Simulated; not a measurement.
Reaction (homolysis of the Ga–Ga bond): `C[O][Ga]([F])[GaH2]` → `C[O][Ga][F]`• + `[GaH2]`•

Computed with an electronic-structure code on PBE0-D4/def2-TZVP structures; ΔE is electronic, products minus reactants. CCSD(T)/CBS is the MP2 limit (def2-TZVPP, def2-QZVPP) plus CCSD(T) − MP2 in def2-TZVPP, frozen cores. DFT in def2-TZVPP. Open shells (•) are unrestricted, without spin–orbit coupling. For Ga outer-core shells are correlated without core-valence functions, which leaves a few kJ/mol of doubt a bond. Scalar relativity is left out up to krypton. One conformer a species, not always the lowest.

```csv
level,ΔE (kJ/mol)
r2SCAN-D4,270.5
BHLYP-D4,279.3
r2SCAN0,269.3
CCSD(T)/def2-TZVPP,290.0
```

**Question.** What does CCSD(T)/CBS give? (Best estimate.)

**Answer.** The program gave: +308.3 kJ/mol. The listed levels differ from it by -37.8, -29.0, -39.0, -18.3 kJ/mol.

Largest T1 diagnostic among the species: 0.017.

From PBE to PBE0 (25 % exact exchange), in def2-TZVPP and without D4, ΔE moves by +5.1 kJ/mol. At CCSD(T), def2-SVP lies −31.4 kJ/mol from the extrapolated value and def2-TZVPP −18.3 kJ/mol: correlation converges slowly with the basis, and small sets miss more of it in the bonded molecule than in its fragments. The D4 term adds +11.3 kJ/mol with B3LYP and +6.3 kJ/mol with PBE0; it sums over pairs of atoms, weighted by their polarisabilities, and B3LYP, whose exchange is more repulsive, gets the larger term.

CCSD(T)/CBS has its own doubt, a few kJ/mol and more with outer-core shells, so smaller differences from it don't rank the levels.

B3LYP here is the variant with VWN-RPA as its local correlation; programs differ in this.

Wall times of runs on species here (3 to 10 atoms): PBE0-D4/def2-TZVPP single point (3 runs), 1.2 to 10 s each on 2 threads; PBE0-D4/def2-TZVP vibrational analysis (2 runs), 83 s to 4.4 min each on 2 threads, plus one NVIDIA H100 GPU for one of the runs. The processor was AMD EPYC 7R13 (where recorded). Some hosts and some GPUs were shared, so the times are rough. The program was a development build.
